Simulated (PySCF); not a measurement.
C$_{2}$ClO$_{2}$Pt, sextet, geometry from GFN2-xTB of the parent state (such geometries of metal compounds can be far from the true shape) (the multiplicity is a formal guess) (core potentials on Pt); DF-PBE0/def2-SVP (PySCF).

Here is a job for PySCF.
```python
from pyscf import gto, scf, dft

mol = gto.M(
    atom='''
Pt    0.00371783   -0.11568907    0.14753649
Cl   -1.93109576   -0.88150464   -0.35251612
O    -0.03880260    1.92335380   -1.90394946
C    -0.07715069    1.69516656   -0.78325718
O     2.83352493   -0.13392077    1.20667018
C     1.77396054   -0.07952286    0.79378428
''',
    basis='def2-svp',
    ecp={'Pt': 'def2-svp'},
    spin=5,
    verbose=4,
)

mf = dft.UKS(mol)
mf.xc = 'pbe0'
mf = mf.density_fit(auxbasis='def2-universal-jkfit')
mf.kernel()
```

The log (banner, timings and long lists left out):

```
PySCF version 2.14.0

[INPUT] verbose = 4
[INPUT] num. atoms = 6
[INPUT] num. electrons = 63
[INPUT] charge = 0
[INPUT] spin (= nelec alpha-beta = 2S) = 5
[INPUT] symmetry False subgroup None
[INPUT] Mole.unit = angstrom
[INPUT] Symbol           X                Y                Z      unit          X                Y                Z       unit  Magmom
[...]
nuclear repulsion = 320.683836948484
number of shells = 44
number of NR pGTOs = 189
number of NR cGTOs = 106
basis = def2-svp
ecp = {'Pt': 'def2-svp'}

******** <class 'pyscf.df.df_jk.DFUKS'> ********
method = DFUKS
initial guess = minao
damping factor = 0
level_shift factor = 0
DIIS = <class 'pyscf.scf.diis.CDIIS'>
diis_start_cycle = 1
diis_space = 8
diis_damp = 0
SCF conv_tol = 1e-09
SCF conv_tol_grad = None
SCF max_cycles = 50
direct_scf = False
number electrons alpha = 34  beta = 29
XC library pyscf.dft.libxc version 7.1.2
    S. Lehtola, C. Steigemann, M. J. T. Oliveira, and M. A. L. Marques,  SoftwareX 7, 1–5 (2018)
XC functionals = pbe0
    C. Adamo and V. Barone,  J. Chem. Phys. 110, 6158 (1999)
    M. Ernzerhof and G. E. Scuseria,  J. Chem. Phys. 110, 5029 (1999)
radial grids:
    Treutler-Ahlrichs [JCP 102, 346 (1995); DOI:10.1063/1.469408] (M4) radial grids

becke partition: Becke, JCP 88, 2547 (1988); DOI:10.1063/1.454033
pruning grids: <function nwchem_prune>
grids dens level: 3
symmetrized grids: False
atomic radii adjust function: <function treutler_atomic_radii_adjust>
small_rho_cutoff = 0
Set gradient conv threshold to 3.16228e-05
tot grids = 99592
******** <class 'pyscf.df.df.DF'> ********
auxbasis = def2-universal-jkfit
init E= -794.568238919073

cycle= 1 E= -804.127338142981  delta_E= -9.56  |g|= 1.24  |ddm|= 6.21

cycle= 2 E= -794.565761708482  delta_E= 9.56  |g|= 4.08  |ddm|= 7.24

cycle= 3 E= -804.332253921445  delta_E= -9.77  |g|= 1.15  |ddm|= 6.49

cycle= 4 E= -804.498550785611  delta_E= -0.166  |g|= 1.13  |ddm|= 2.41

cycle= 5 E= -805.10325323851  delta_E= -0.605  |g|= 0.311  |ddm|= 1.52

cycle= 6 E= -805.11254759956  delta_E= -0.00929  |g|= 0.276  |ddm|=  0.6

cycle= 7 E= -805.14996366864  delta_E= -0.0374  |g|= 0.112  |ddm|= 0.425

cycle= 8 E= -805.156187560378  delta_E= -0.00622  |g|= 0.0529  |ddm|= 0.149

cycle= 9 E= -805.157743871759  delta_E= -0.00156  |g|= 0.0194  |ddm|= 0.102

cycle= 10 E= -805.158089139248  delta_E= -0.000345  |g|= 0.00853  |ddm|= 0.0507

cycle= 11 E= -805.15825206631  delta_E= -0.000163  |g|= 0.00637  |ddm|= 0.0336

[...]

cycle= 22 E= -805.157367053903  delta_E= 0.00102  |g|= 0.0265  |ddm|= 0.157

cycle= 23 E= -805.157256346362  delta_E= 0.000111  |g|= 0.0259  |ddm|= 0.0411

cycle= 24 E= -805.157124165468  delta_E= 0.000132  |g|= 0.0273  |ddm|= 0.0259

cycle= 25 E= -805.158458466897  delta_E= -0.00133  |g|= 0.0129  |ddm|= 0.254

cycle= 26 E= -805.158195345962  delta_E= 0.000263  |g|= 0.0107  |ddm|= 0.0795

cycle= 27 E= -805.157509915675  delta_E= 0.000685  |g|= 0.0139  |ddm|= 0.185

cycle= 28 E= -805.157406672525  delta_E= 0.000103  |g|= 0.014  |ddm|= 0.043

cycle= 29 E= -805.158027347583  delta_E= -0.000621  |g|= 0.00406  |ddm|= 0.156

cycle= 30 E= -805.158113749551  delta_E= -8.64e-05  |g|= 0.00454  |ddm|= 0.0337

cycle= 31 E= -805.158317606177  delta_E= -0.000204  |g|= 0.00438  |ddm|= 0.0656

cycle= 32 E= -805.157424371826  delta_E= 0.000893  |g|= 0.00663  |ddm|= 0.282

cycle= 33 E= -805.157697007895  delta_E= -0.000273  |g|= 0.00294  |ddm|= 0.0933

cycle= 34 E= -805.156884940837  delta_E= 0.000812  |g|= 0.0202  |ddm|= 0.279

cycle= 35 E= -805.157071482219  delta_E= -0.000187  |g|= 0.0166  |ddm|= 0.0809

cycle= 36 E= -805.15686366572  delta_E= 0.000208  |g|= 0.0215  |ddm|= 0.0506

cycle= 37 E= -805.156882316772  delta_E= -1.87e-05  |g|= 0.021  |ddm|= 0.00395

cycle= 38 E= -805.157100825592  delta_E= -0.000219  |g|= 0.0131  |ddm|= 0.109

cycle= 39 E= -805.157228018124  delta_E= -0.000127  |g|= 0.00605  |ddm|= 0.047

cycle= 40 E= -805.157277305644  delta_E= -4.93e-05  |g|= 0.00106  |ddm|= 0.0554

cycle= 41 E= -805.157272986894  delta_E= 4.32e-06  |g|= 0.00199  |ddm|= 0.0443

cycle= 42 E= -805.15728486789  delta_E= -1.19e-05  |g|= 0.000681  |ddm|= 0.0235

cycle= 43 E= -805.157289021639  delta_E= -4.15e-06  |g|= 0.000571  |ddm|= 0.00988

cycle= 44 E= -805.157293409915  delta_E= -4.39e-06  |g|= 0.000601  |ddm|= 0.0113

cycle= 45 E= -805.157297543422  delta_E= -4.13e-06  |g|= 0.000529  |ddm|= 0.0085

cycle= 46 E= -805.157298848753  delta_E= -1.31e-06  |g|= 0.00054  |ddm|= 0.00258

cycle= 47 E= -805.157298470133  delta_E= 3.79e-07  |g|= 0.000541  |ddm|= 0.000823

cycle= 48 E= -805.157297911641  delta_E= 5.58e-07  |g|= 0.000575  |ddm|= 0.00256

cycle= 49 E= -805.157298055417  delta_E= -1.44e-07  |g|= 0.000572  |ddm|= 0.00215

cycle= 50 E= -805.157307638911  delta_E= -9.58e-06  |g|= 0.000487  |ddm|= 0.0191
SCF not converged.
SCF energy = -805.157307638911 after 50 cycles  <S^2> = 8.7606692  2S+1 = 6.0035554
```

Convergence was not reached.
